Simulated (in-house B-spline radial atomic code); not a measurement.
Configurations of Fr6+, with energies counted from [Xe] 4f14 5d10 6s2 6p1. All numbers are computed (Dirac-Hartree-Fock, average of configuration; Fermi nucleus of rms radius 5.6951 fm) with a B-spline radial code for spherical atoms, not measured. Energies include first-order Breit, QED and recoil terms.

Occupations are held fixed; configurations that lie above the ionisation limit could autoionise.

| configuration | E - E(ref) (eV) | highest orbital | its <r> (bohr) |
| --- | --- | --- | --- |
| [Xe] 4f14 5d10 6s2 6f1 | 43.291 | 6f7/2 | 3.663 |
| [Xe] 4f14 5d10 6s2 8p1 | 49.658 | 8p3/2 | 5.631 |
| [Xe] 4f14 5d10 6s2 10s1 | 60.744 | 10s1/2 | 9.97 |
| [Xe] 4f14 5d10 6s1 6p1 6g1 | 74.892 | 6g7/2 | 6.015 |
| [Xe] 4f14 5d10 6s1 6p1 9f1 | 82.29 | 9f7/2 | 11.54 |
| [Xe] 4f14 5d10 6s1 6p1 8g1 | 83.193 | 8g7/2 | 11.88 |
| [Xe] 4f14 5d9 6s2 6p1 7g1 | 119.69 | 7g7/2 | 8.672 |
| [Xe] 4f14 5d9 6s2 6p1 10f1 | 124.62 | 10f7/2 | 14.93 |
| [Xe] 4f13 5d10 6s2 6p1 8d1 | 311.46 | 8d5/2 | 6.527 |
| [Xe] 4f13 5d10 6s2 6p1 7g1 | 318.38 | 7g7/2 | 8.671 |
| [Kr] 4d9 4f14 5s2 5p6 5d10 6s2 6p1 9f1 | 650.82 | 9f7/2 | 11.39 |

Problem. Order these further configurations by energy, lowest first.
A. [Xe] 4f14 5d10 5g1 6s2
B. [Xe] 4f14 5d10 6s2 7p1
C. [Xe] 4f14 5d9 6s2 6p2
D. [Xe] 4f14 5d9 6s2 6p1 6f1
E. [Xe] 4f14 5d9 6s2 6p1 8s1

Solution. B (35.225 eV), A (48.059 eV), C (56.358 eV), D (101.22 eV), E (104.28 eV).

Problem. How far above the reference does [Kr] 4d9 4f14 5s2 5p6 5d10 6s2 6p1 7g1 lie?

Solution. 648.53 eV; its least bound orbital is 7g7/2 with <r> = 8.671 bohr.

Problem. How far above the reference does [Xe] 4f14 5d10 6s2 10g1 lie?

Solution. 68.343 eV; its least bound orbital is 10g7/2 with <r> = 19.54 bohr.

Problem. How far above the reference does [Xe] 4f14 5d9 5f1 6s2 6p1 lie?

Solution. 76.581 eV; its least bound orbital is 5f7/2 with <r> = 1.599 bohr.

Cost: 24 timed runs behind this needed 1.7 to 2.8 s of wall time each (median 2 s), on one thread (processor not recorded).
